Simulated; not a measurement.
# Nudged elastic band run: AlCl2H6NSi

The input (input.yaml):

```yaml
crystal:
  periodic: [false, false, false]
  atoms:
    - { symbol: Al, position_ang: [-0.629502, -0.448569, -0.525029] }
    - { symbol: Si, position_ang: [1.052775, -1.278772, 1.03112] }
    - { symbol: Cl, position_ang: [-0.295649, -0.774804, -2.614366] }
    - { symbol: Cl, position_ang: [-2.678563, -0.572572, 0.080745] }
    - { symbol: H, position_ang: [0.029798, 1.971423, 0.283733] }
    - { symbol: "N", position_ang: [-0.455853, 1.584189, -0.527767] }
    - { symbol: H, position_ang: [2.44519, -0.904404, 0.604992] }
    - { symbol: H, position_ang: [0.869165, -0.689867, 2.40288] }
    - { symbol: H, position_ang: [1.022635, -2.768194, 1.183881] }
    - { symbol: H, position_ang: [0.035021, 1.891503, -1.370538] }
    - { symbol: H, position_ang: [-1.395118, 1.990168, -0.54965] }
basis:
  gaussian: { orbitals: def2-SVP }
hamiltonian:
  xc: pbe0
  dispersion: d4
neb:
  order_check: false
  images: 3
  f_tol: 0.05
  max_iterations: 60
  climbing: true
  final_atoms:
    - { symbol: Al, position_ang: [-0.91369894, 0.14469591, -0.85752692] }
    - { symbol: Si, position_ang: [1.20058061, -1.06952908, 1.22730573] }
    - { symbol: Cl, position_ang: [0.22709758, -1.04393013, -2.17770528] }
    - { symbol: Cl, position_ang: [-2.39812574, -0.77768459, 0.31929328] }
    - { symbol: H, position_ang: [0.49685377, 0.12399801, 0.6104063] }
    - { symbol: "N", position_ang: [-0.95133806, 1.8884288, -1.08716643] }
    - { symbol: H, position_ang: [2.59649601, -1.03759092, 0.71475522] }
    - { symbol: H, position_ang: [1.15350425, -0.82725757, 2.69592715] }
    - { symbol: H, position_ang: [0.49971488, -2.32324965, 0.86227395] }
    - { symbol: H, position_ang: [-0.35727417, 2.39836809, -1.73057441] }
    - { symbol: H, position_ang: [-1.55391119, 2.52385213, -0.57698759] }
  initial_path:
    images:
      - { positions_ang: [[-0.629502, -0.448569, -0.525029], [1.052775, -1.278772, 1.03112], [-0.295649, -0.774804, -2.614366], [-2.678563, -0.572572, 0.080745], [0.029798, 1.971423, 0.283733], [-0.455853, 1.584189, -0.527767], [2.44519, -0.904404, 0.604992], [0.869165, -0.689867, 2.40288], [1.022635, -2.768194, 1.183881], [0.035021, 1.891503, -1.370538], [-1.395118, 1.990168, -0.54965]] }
      - { positions_ang: [[-0.80918454, -0.48524673, -0.71006955], [1.00506259, -1.07821338, 0.99480333], [-0.31458103, -0.92327235, -2.67457016], [-2.75069557, -0.7358063, -0.0137422], [0.09785262, 1.29631132, 0.2179254], [-0.44904567, 1.599752, -0.52146117], [2.39940031, -0.79366198, 0.56695033], [0.89149775, -0.47400481, 2.34941768], [0.95705247, -2.5412466, 1.22625585], [0.13089499, 2.01603368, -1.21716435], [-1.1583549, 2.11945615, -0.21834416]] }
      - { positions_ang: [[-0.98886708, -0.52192447, -0.89511009], [0.95735019, -0.87765475, 0.95848667], [-0.33351307, -1.0717407, -2.73477433], [-2.82282815, -0.8990406, -0.1082294], [0.16590723, 0.62119965, 0.15211779], [-0.44223835, 1.615315, -0.51515533], [2.35361062, -0.68291996, 0.52890866], [0.91383051, -0.25814261, 2.29595536], [0.89146993, -2.31429921, 1.2686307], [0.22676897, 2.14056435, -1.0637907], [-0.92159181, 2.24874429, 0.11296168]] }
      - { positions_ang: [[-0.95128301, -0.18861428, -0.87631851], [1.0789654, -0.97359192, 1.0928962], [-0.05320774, -1.05783541, -2.4562398], [-2.61047694, -0.8383626, 0.10553194], [0.3313805, 0.37259883, 0.38126205], [-0.6967882, 1.7518719, -0.80116088], [2.47505331, -0.86025544, 0.62183194], [1.03366738, -0.54270009, 2.49594125], [0.69559241, -2.31877443, 1.06545232], [-0.0652526, 2.26946622, -1.39718256], [-1.2377515, 2.38629821, -0.23201295]] }
      - { positions_ang: [[-0.91369894, 0.14469591, -0.85752692], [1.20058061, -1.06952908, 1.22730573], [0.22709758, -1.04393013, -2.17770528], [-2.39812574, -0.77768459, 0.31929328], [0.49685377, 0.12399801, 0.6104063], [-0.95133806, 1.8884288, -1.08716643], [2.59649601, -1.03759092, 0.71475522], [1.15350425, -0.82725757, 2.69592715], [0.49971488, -2.32324965, 0.86227395], [-0.35727417, 2.39836809, -1.73057441], [-1.55391119, 2.52385213, -0.57698759]] }
```

Launched with:

```bash
$ dft run input.yaml --threads 2 --pin off --max-ram 3072MiB --backend cpu --events-out ev --progress --plain --runs-dir out
```

Output, in part (warnings, iteration lines, the closing report on the highest movable image, with atoms numbered from 0):

```
NEB end point (image 0): max|allowed force component| = 2.775e-2 eV/Å (the criterion of neb.relax_end_points is 1.000e-2)
NEB end point (image 4): max|allowed force component| = 2.152e-2 eV/Å (the criterion of neb.relax_end_points is 1.000e-2)
NEB iter   1: max|band force component| = 4.072e0 eV/Å  barrier→ = 2.3438 eV  barrier← = 1.6167 eV  Δτ_max = 0.2000 Å  (124 SCF iters)
NEB iter   2: max|band force component| = 1.694e0 eV/Å  barrier→ = 1.8347 eV  barrier← = 1.1076 eV  Δτ_max = 0.2000 Å  (84 SCF iters)
NEB iter   3: max|band force component| = 3.006e0 eV/Å  barrier→ = 1.9767 eV  barrier← = 1.2496 eV  Δτ_max = 0.0992 Å  (82 SCF iters)
NEB iter   4: max|band force component| = 7.777e-1 eV/Å  barrier→ = 1.8266 eV  barrier← = 1.0995 eV  CI = image 2  Δτ_max = 0.1983 Å  (82 SCF iters)
NEB iter   5: max|band force component| = 3.718e-1 eV/Å  barrier→ = 1.8084 eV  barrier← = 1.0813 eV  CI = image 2  Δτ_max = 0.0659 Å  (84 SCF iters)
NEB iter   6: max|band force component| = 1.794e-1 eV/Å  barrier→ = 1.8070 eV  barrier← = 1.0799 eV  CI = image 2  Δτ_max = 0.0218 Å  (84 SCF iters)
NEB iter   7: max|band force component| = 9.540e-2 eV/Å  barrier→ = 1.8052 eV  barrier← = 1.0781 eV  CI = image 2  Δτ_max = 0.0465 Å  (80 SCF iters)
NEB iter   8: max|band force component| = 7.386e-2 eV/Å  barrier→ = 1.8043 eV  barrier← = 1.0772 eV  CI = image 2  Δτ_max = 0.0123 Å  (83 SCF iters)
NEB iter   9: max|band force component| = 6.031e-2 eV/Å  barrier→ = 1.8034 eV  barrier← = 1.0763 eV  CI = image 2  Δτ_max = 0.0183 Å  (69 SCF iters)
NEB iter  10: max|band force component| = 3.273e-2 eV/Å  barrier→ = 1.8031 eV  barrier← = 1.0760 eV  CI = image 2  Δτ_max = 0.0000 Å  (149 SCF iters)
Total energy: -41081.35049854 eV, -1509.7117848817 hartree
Atom 0 at    -0.871591    -0.238023    -0.776424 Å, force     0.002052    -0.000088     0.005637 eV/Å
Atom 1 at     1.023186    -0.834918     0.998810 Å, force    -0.001089     0.007158    -0.000244 eV/Å
Atom 2 at    -0.133345    -1.117060    -2.539157 Å, force    -0.002495     0.000558    -0.002633 eV/Å
Atom 3 at    -2.661792    -0.870722     0.128307 Å, force    -0.000371    -0.000222     0.003236 eV/Å
Atom 4 at     0.308873     0.677321     0.246996 Å, force    -0.002800     0.001016    -0.002314 eV/Å
Atom 5 at    -0.499950     1.575717    -0.578388 Å, force     0.003123    -0.027880    -0.004182 eV/Å
Atom 6 at     2.450267    -0.768696     0.560441 Å, force    -0.001144     0.000757     0.004706 eV/Å
Atom 7 at     0.916849    -0.467411     2.444153 Å, force    -0.004238    -0.004680    -0.002220 eV/Å
Atom 8 at     0.557887    -2.253777     0.854536 Å, force     0.004223    -0.000697    -0.002392 eV/Å
Atom 9 at     0.028372     2.097758    -1.275002 Å, force     0.007989     0.011073    -0.010277 eV/Å
Atom 10 at    -1.118860     2.199911    -0.064270 Å, force    -0.005250     0.013005     0.010683 eV/Å
Dipole moment:     0.172720     0.749911     0.101030 e Å
```

The run converged. Neighbouring images differ by up to 1.5 eV, so the band resolves the path poorly. Another band between the same ends (5 images) ends at a top of the same energy, where a vibrational analysis finds 1 clearly imaginary mode. So few images can step over the top or miss a turn of the path. The orbitals stay closed-shell, which can raise the energy where a bond breaks towards radicals; this wasn't checked here.

Final band (atoms are numbered from 1 in the order of the input):

```
image  path coordinate (Å)  energy (eV)  Al1–Si2 (Å)  H5–N6 (Å)  Si2–H5 (Å)
    0                 0.00         0.00         2.44       1.02        3.49
    1                 1.00         0.29         2.44       1.03        2.70
    2                 2.01         1.80         2.66       1.46        1.83
    3                 2.96         0.84         3.12       2.41        1.51
    4                 3.91         0.73         3.21       2.84        1.52
```

Time of the run: 2.1 min on 2 threads of Arm Neoverse V1, on a shared host, peak memory 0.29 GiB.
